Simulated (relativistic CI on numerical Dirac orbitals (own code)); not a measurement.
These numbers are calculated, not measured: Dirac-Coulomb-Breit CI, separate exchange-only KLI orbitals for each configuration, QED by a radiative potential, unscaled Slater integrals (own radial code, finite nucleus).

Configurations in the expansion (outside the closed core [Ne]): 3s²3p⁶3d⁷, 3s²3p⁵3d⁸, 3s²3p⁴3d⁹, 3s3p⁶3d⁸, 3p⁶3d⁹, 3s3p⁵3d⁹, 3s²3p⁶3d⁶4s, 3s²3p⁶3d⁶4p, 3s²3p⁶3d⁶4d, 3s²3p⁴3d⁸4s, 3s²3p⁵3d⁷4s, 3s²3p⁶3d⁶4f, 3s²3p⁴3d⁸4p, 3s²3p⁶3d⁵4s², 3s²3p⁵3d⁷4p, 3s²3p⁴3d⁸4d, 3s²3p⁶3d⁵4s4p, 3s3p⁵3d⁸4s, 3s²3p⁵3d⁷4d, 3s²3p⁶3d⁵4s4d, 3s²3p⁶3d⁶5s, 3s²3p⁶3d⁵4p², 3s²3p⁵3d⁶4s², 3s²3p⁵3d⁷4f, 3s²3p⁶3d⁶5p, 3s3p⁶3d⁷4s, 3s²3p⁶3d⁶5d, 3s3p⁵3d⁸4d, 3s²3p⁶3d⁶5f, 3s3p⁶3d⁷4p, 3p⁶3d⁸4s, 3s²3p⁵3d⁷5s, 3p⁶3d⁸4p, 3p⁶3d⁷4s². Levels of other configurations are missing.

At this charge energies of transitions that change n are usually good to better than 1 %, and those within a shell (Δn = 0) to a few per cent.

Outline of the computed level scheme of Ds LXXXVI. Lowest level of each configuration: 3s²3p⁶3d⁷ ⁴F9/2 at 0.00 eV; 3s²3p⁵3d⁸ ⁴G°11/2 at 1033.07 eV.

Some strong electric-dipole decays among the lowest 45 levels: 3s²3p⁵3d⁸ ²F°7/2 → 3s²3p⁶3d⁷ ⁴F9/2 (1.2e+13 s⁻¹); 3s²3p⁵3d⁸ ²G°9/2 → 3s²3p⁶3d⁷ ²H11/2 (9.9e+12 s⁻¹); 3s²3p⁵3d⁸ ⁴S°3/2 → 3s²3p⁶3d⁷ ⁴P5/2 (9.8e+12 s⁻¹); 3s²3p⁵3d⁸ ²G°7/2 → 3s²3p⁶3d⁷ ⁴F9/2 (9.8e+12 s⁻¹); 3s²3p⁵3d⁸ ²P°3/2 → 3s²3p⁶3d⁷ ²D5/2 (9.2e+12 s⁻¹); 3s²3p⁵3d⁸ ²P°1/2 → 3s²3p⁶3d⁷ ²P3/2 (7.8e+12 s⁻¹); 3s²3p⁵3d⁸ ²G°7/2 → 3s²3p⁶3d⁷ ²H9/2 (6.7e+12 s⁻¹); 3s²3p⁵3d⁸ ²D°5/2 → 3s²3p⁶3d⁷ ²D5/2 (6.3e+12 s⁻¹).

LS names give the leading component of a level, which can be under half, so a name can repeat, a term be missing and a line seem to break the LS rules.

Run time: the run behind this took 10 s of wall time on one thread (processor not recorded).
